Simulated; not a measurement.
The uranium ion U11+, 81 electrons, occupied as [Hg] 6p1. Calculated with a radial shooting solver on a logarithmic mesh with Libxc functionals: Dirac Kohn-Sham, BLYP, spin-unpolarised, spherical densities, point nucleus; open shells fill j = l - 1/2 first.

Normalised radial functions P(r) = r R(r) (large component), r in bohr:

| r | 5p1/2 | 6s1/2 | 6p3/2 |
|---|---|---|---|
| 0.001124 | 0.0291 | 0.0828 | 0.0019 |
| 0.001731 | 0.0436 | 0.1060 | 0.0043 |
| 0.002666 | 0.0668 | 0.1299 | 0.0092 |
| 0.004107 | 0.1042 | 0.1479 | 0.0194 |
| 0.006326 | 0.1632 | 0.1466 | 0.0394 |
| 0.009744 | 0.2496 | 0.1059 | 0.0752 |
| 0.01501 | 0.3542 | 0.0073 | 0.1303 |
| 0.02312 | 0.4237 | -0.1353 | 0.1908 |
| 0.03561 | 0.3313 | -0.2260 | 0.2017 |
| 0.05441 | -0.0415 | -0.1050 | 0.0749 |
| 0.08382 | -0.5245 | 0.2194 | -0.1875 |
| 0.1291 | -0.3851 | 0.2553 | -0.2596 |
| 0.1989 | 0.5694 | -0.2807 | 0.1605 |
| 0.3063 | 0.6265 | -0.2900 | 0.3675 |
| 0.4718 | -0.8729 | 0.5494 | -0.3214 |
| 0.7268 | -1.3903 | 0.1716 | -0.4575 |
| 1.119 | -0.5230 | -0.9985 | 0.6427 |
| 1.724 | -0.0508 | -0.7389 | 0.9115 |
| 2.656 | -0.0008 | -0.1127 | 0.2438 |
| 4.091 | 0.0000 | -0.0022 | 0.0099 |

5p1/2: eigenvalue -407.17 eV, 3 radial nodes at r = 0.0525, 0.156, 0.375 bohr, <r> = 0.689 bohr, 90 % of the charge inside 0.979 bohr. 6s1/2: eigenvalue -189.05 eV, 5 radial nodes at r = 0.0154, 0.0633, 0.163, 0.358, 0.770 bohr, <r> = 1.32 bohr, 90 % of the charge inside 1.84 bohr. 6p3/2 (empty): eigenvalue -152.69 eV, 4 radial nodes at r = 0.0622, 0.175, 0.399, 0.888 bohr, <r> = 1.54 bohr, 90 % of the charge inside 2.14 bohr.

Timing: the calculation behind this needed 0.19 s of wall time on one thread of Arm Neoverse V2. The host was shared with other jobs, which can slow a run.
